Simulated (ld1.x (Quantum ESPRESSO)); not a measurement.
PBEsol RRKJ dataset for Pa, scalar-relativistic all-electron reference.

* Element: Pa (Z = 91)
* Generator: ld1.x (Quantum ESPRESSO) 7.5
* Type: norm-conserving RRKJ (Kleinman–Bylander form)
* Functional: PBEsol
* Relativity: scalar-relativistic
* Frozen core: [Xe] 4f14 5d10
* Valence charge: 13
* Reference configuration: 5f2 6s2 6p6 6d1 7s0 7p0 (charge +2)
* Partial waves: 6s (bound): rc 0.65 bohr; 6d (bound): rc 4.05 bohr; 5f (bound): rc 1.15 bohr; 6p (bound): rc 2.60 bohr
* Local potential: the p channel
* Core correction: Bessel-smoothed model core inside 0.35 bohr

(1) Does this generation succeed?

Answers

(1) No. ld1.x (Quantum ESPRESSO) 7.5 stopped with "compute_chi: n is too large": the Bessel-function wave could not be built (negative determinant in compute_phi), and the routine for χ then failed on it. The 6s radius of 0.65 bohr lies inside the outermost node of the all-electron wave at 0.80 bohr.

Time and hardware: the run behind this lasted 0.19 s of wall time on one thread (processor not recorded).
